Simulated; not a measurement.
`C#C[SiH](F)OC` from Hartree–Fock to CCSD(T)

| atom | x (Å) | y (Å) | z (Å) |
| --- | --- | --- | --- |
| C1 | -0.907 | -0.206 | 2.447 |
| C2 | -0.994 | -0.097 | 1.249 |
| Si3 | -1.126 | 0.125 | -0.554 |
| F4 | -1.529 | -1.294 | -1.157 |
| O5 | 0.278 | 0.639 | -1.169 |
| C6 | 1.559 | 0.108 | -0.897 |
| H7 | -0.834 | -0.308 | 3.506 |
| H8 | -2.158 | 1.100 | -0.931 |
| H9 | 1.695 | -0.074 | 0.174 |
| H10 | 1.713 | -0.828 | -1.440 |
| H11 | 2.302 | 0.835 | -1.227 |

Charge 0, multiplicity 1. The structure was optimised at the PBE0-D4/def2-TZVP level. It is one conformer, not always the lowest. Frozen core, restricted reference. CBS rows extrapolate triple and quadruple zeta; past MP2 they add the triple-zeta difference.

```
     basis     HF (Eh)  MP2 corr.  CCSD corr.       (T)  CCSD(T) total
  def2-SVP           ?   -0.84563    -0.88699  -0.02548              ?
def2-TZVPP           ?   -1.06964    -1.09949  -0.04399              ?
def2-QZVPP  -579.97193   -1.15307           –         –              –
 CBS(def2)           ?          ?    -1.24471     as TZ              ?
```

(1) Fill in the withheld values. (Best estimate.)

Answers

(1) The calculation gave: def2-SVP HF (Eh): -579.47848; def2-SVP CCSD(T) total: -580.39095; def2-TZVPP HF (Eh): -579.94883; def2-TZVPP CCSD(T) total: -581.09231; CBS(def2) HF (Eh): -579.97511; CBS(def2) MP2 corr.: -1.21486; CBS(def2) CCSD(T) total: -581.26381.

Wall-clock times of runs on this molecule (11 atoms): PBE0-D4/def2-SVP single point, 1.1 s; PBE0-D4/def2-TZVPP single point, 3.5 s; PBE0-D4/def2-QZVPP single point, 9.5 s; MP2/def2-QZVPP single point, 28 s; PBE0-D4/def2-TZVP vibrational analysis, 3.2 min; CCSD(T)/def2-TZVPP single point, 4.5 min. They ran on 4 threads of Arm Neoverse V1. The hosts were shared, and the program was a development build.
